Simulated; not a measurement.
`[BH2][AlH][CH2][SiH3]` + H₂ → `[AlH2][CH2][SiH3]` + BH₃ at 700 K and 1 bar (hydrogenolysis of the Al–B bond).

Program: an electronic-structure code. Geometries: PBE0-D4/def2-TZVP. ΔE: electronic, gas phase. CCSD(T)/CBS is the MP2 limit (def2-TZVPP, def2-QZVPP) plus CCSD(T) − MP2 in def2-TZVPP, frozen cores. This one scheme is used for every species. One conformer a species, not always the lowest.

```json
{"species": "`[BH2][AlH][CH2][SiH3]`", "CCSD(T)/CBS energy (Eh)": "-598.70247", "H − E (kJ/mol)": "294.4", "S (J/(mol·K))": "516.3"}
{"species": "H₂", "CCSD(T)/CBS energy (Eh)": "-1.17544", "H − E (kJ/mol)": "46.8", "S (J/(mol·K))": "155.3"}
{"species": "`[AlH2][CH2][SiH3]`", "CCSD(T)/CBS energy (Eh)": "-573.34237", "H − E (kJ/mol)": "242.4", "S (J/(mol·K))": "441.9"}
{"species": "BH₃", "CCSD(T)/CBS energy (Eh)": "-26.55200", "H − E (kJ/mol)": "96.5", "S (J/(mol·K))": "225.0"}
```

H − E and S are ideal-gas, rigid-rotor, harmonic terms from PBE0-D4/def2-TZVP, for one conformer and one mirror image of each species. For small species the MP2-based limit differs from directly extrapolated CCSD(T) by up to some mEh (0.8 for H₂); such offsets cancel only in part. 1 Eh = 2625.50 kJ/mol, R = 8.31446 J/(mol·K).

Question: By hand: ΔE, ΔH, ΔS and ΔG.

Answer: ΔE = (-573.34237) + (-26.55200) − (-598.70247) − (-1.17544) = -0.01646 Eh = -43.2 kJ/mol. Δ(H − E) = 242.4 + 96.5 − 294.4 − 46.8 = -2.3, so ΔH = -45.5 kJ/mol. ΔS = 441.9 + 225.0 − 516.3 − 155.3 = -4.7 J/(mol·K). ΔG = -45.5 − 700 × (-4.7)/1000 = -42.2 kJ/mol.

Question: By hand: the equilibrium constant, and the temperature at which ΔG would vanish if ΔH and ΔS stayed fixed.

Answer: log₁₀ K = −ΔG/(RT ln 10) = 3.1. ΔG = 0 at ΔH/ΔS = 9681 K, far beyond where these terms or the molecules hold.

The number of gas molecules stays the same, so ΔS is small and ΔH decides. A doubt of 5 kJ/mol in ΔE shifts log₁₀ K by 0.4 here. Other conformers and mirror images would add mixing entropy, several J/(mol·K) or more a flexible species. Modes under 60 cm⁻¹, often nearly free rotors, make the harmonic entropy too high. These are equilibria of isolated gas molecules and say nothing of rates. Largest T1 diagnostic: 0.011 (customary marks: 0.02 for closed shells, 0.045 for open ones).

Wall times of runs on species here (2 to 12 atoms): PBE0-D4/def2-TZVPP single point (4 runs), 0.05 to 4.3 s each; CCSD(T)/def2-QZVPP single point (2 runs), 0.15 to 4.6 s each; PBE0-D4/def2-TZVP relaxation (4 runs), 0.15 to 26 s each; CCSD(T)/def2-TZVPP single point (4 runs), 0.1 s to 9.5 min each; MP2/def2-QZVPP single point (2 runs), 12 to 33 s each; PBE0-D4/def2-TZVP vibrational analysis (4 runs), 0.15 s to 3.5 min each. They ran on 2 threads of Arm Neoverse V2 or Intel Xeon 6975P-C (where recorded). Some hosts were shared, and the program was a development build.
